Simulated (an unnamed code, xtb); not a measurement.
# C4H6N2OS: 11 structures ranked

11 gas-phase structures of C4H6N2OS, from a drawn sample of its isomers (lower ones may exist). Each was relaxed with GFN2-xTB; where two conformers were screened, the lower at r2SCAN-D4/def2-SVP//GFN2-xTB is listed:

A. `Cc1[nH]cnc1[SH]=O`, a singlet
B. `COc1snnc1C`, a singlet
C. `COCc1ncsn1`, a singlet
D. `CSc1noc(C)n1`, a singlet
E. `NC(=O)/C=C\C(N)=S`, a singlet
F. `COc1sncc1N`, a singlet
G. `COc1nscc1N`, a singlet
H. `COCc1cnsn1`, a singlet
I. `CCOc1cnsn1`, a singlet
J. `C[S@](=O)c1ncc[nH]1`, a singlet
K. `COc1nsnc1C`, a singlet

Question: Which do you expect lowest at r2SCAN-D4/def2-SVP//GFN2-xTB, and how would the others follow?

Answer: Calculated order at r2SCAN-D4/def2-SVP//GFN2-xTB: E (0.0), K (96.3), G (98.5), I (110.8), C (139.7), D (140.3), F (145.9), H (157.9), B (194.9), J (195.5), A (217.7) kJ/mol. Less than 1 kcal/mol parts K and G; C and D; B and J, so the order within those pairs means little.

Energies above the lowest of each column, in kJ/mol; the last columns are at r2SCAN-D4/def2-SVP geometries and were run for some of them only (a dash: not run or not comparable):

```json
{"structure": "E", "GFN2-xTB": "91.8", "HF/STO-3G": "297.4", "r2SCAN-D4/def2-SVP//GFN2-xTB": "0.0", "r2SCAN-D4/def2-SVP": "0.0", "CCSD(T)/def2-SVP + ΔMP2/def2-TZVPP": "0.0"}
{"structure": "K", "GFN2-xTB": "0.0", "HF/STO-3G": "47.1", "r2SCAN-D4/def2-SVP//GFN2-xTB": "96.3", "r2SCAN-D4/def2-SVP": "94.1", "CCSD(T)/def2-SVP + ΔMP2/def2-TZVPP": "45.1"}
{"structure": "G", "GFN2-xTB": "44.4", "HF/STO-3G": "98.3", "r2SCAN-D4/def2-SVP//GFN2-xTB": "98.5", "r2SCAN-D4/def2-SVP": "98.4", "CCSD(T)/def2-SVP + ΔMP2/def2-TZVPP": "61.0"}
{"structure": "I", "GFN2-xTB": "18.0", "HF/STO-3G": "60.8", "r2SCAN-D4/def2-SVP//GFN2-xTB": "110.8", "r2SCAN-D4/def2-SVP": "–", "CCSD(T)/def2-SVP + ΔMP2/def2-TZVPP": "–"}
{"structure": "C", "GFN2-xTB": "54.9", "HF/STO-3G": "77.0", "r2SCAN-D4/def2-SVP//GFN2-xTB": "139.7", "r2SCAN-D4/def2-SVP": "–", "CCSD(T)/def2-SVP + ΔMP2/def2-TZVPP": "–"}
{"structure": "D", "GFN2-xTB": "86.6", "HF/STO-3G": "0.0", "r2SCAN-D4/def2-SVP//GFN2-xTB": "140.3", "r2SCAN-D4/def2-SVP": "–", "CCSD(T)/def2-SVP + ΔMP2/def2-TZVPP": "–"}
{"structure": "F", "GFN2-xTB": "73.3", "HF/STO-3G": "135.5", "r2SCAN-D4/def2-SVP//GFN2-xTB": "145.9", "r2SCAN-D4/def2-SVP": "–", "CCSD(T)/def2-SVP + ΔMP2/def2-TZVPP": "–"}
{"structure": "H", "GFN2-xTB": "68.1", "HF/STO-3G": "98.1", "r2SCAN-D4/def2-SVP//GFN2-xTB": "157.9", "r2SCAN-D4/def2-SVP": "–", "CCSD(T)/def2-SVP + ΔMP2/def2-TZVPP": "–"}
{"structure": "B", "GFN2-xTB": "83.2", "HF/STO-3G": "122.2", "r2SCAN-D4/def2-SVP//GFN2-xTB": "194.9", "r2SCAN-D4/def2-SVP": "–", "CCSD(T)/def2-SVP + ΔMP2/def2-TZVPP": "–"}
{"structure": "J", "GFN2-xTB": "84.3", "HF/STO-3G": "529.9", "r2SCAN-D4/def2-SVP//GFN2-xTB": "195.5", "r2SCAN-D4/def2-SVP": "–", "CCSD(T)/def2-SVP + ΔMP2/def2-TZVPP": "–"}
{"structure": "A", "GFN2-xTB": "91.3", "HF/STO-3G": "557.8", "r2SCAN-D4/def2-SVP//GFN2-xTB": "217.7", "r2SCAN-D4/def2-SVP": "–", "CCSD(T)/def2-SVP + ΔMP2/def2-TZVPP": "–"}
```

CCSD(T)/def2-SVP + ΔMP2/def2-TZVPP puts E lowest of those it was run on; GFN2-xTB picks K, HF/STO-3G picks D. Some further structures that were screened fall inside this span and aren't listed. Flexible structures stand in one conformer each, not always the lowest. Frequencies (GFN2-xTB) were run for E, G, K alone. The ΔMP2 step shifts differences by up to 31.5 kJ/mol, which makes them less sure. ΔMP2 is the change of the MP2 energy from the smaller to the larger basis.

Over these structures GFN2-xTB departs from r2SCAN-D4/def2-SVP//GFN2-xTB by 36.9 kJ/mol on average once a common shift is removed. The r2SCAN-D4/def2-SVP//GFN2-xTB energy: about 2.2 s on a shared host (unnamed code, xtb 6.7.1).

Hardware for the timed runs behind this: 4 threads of Arm Neoverse V1. The machines were shared with other jobs. The unnamed code was a development build.
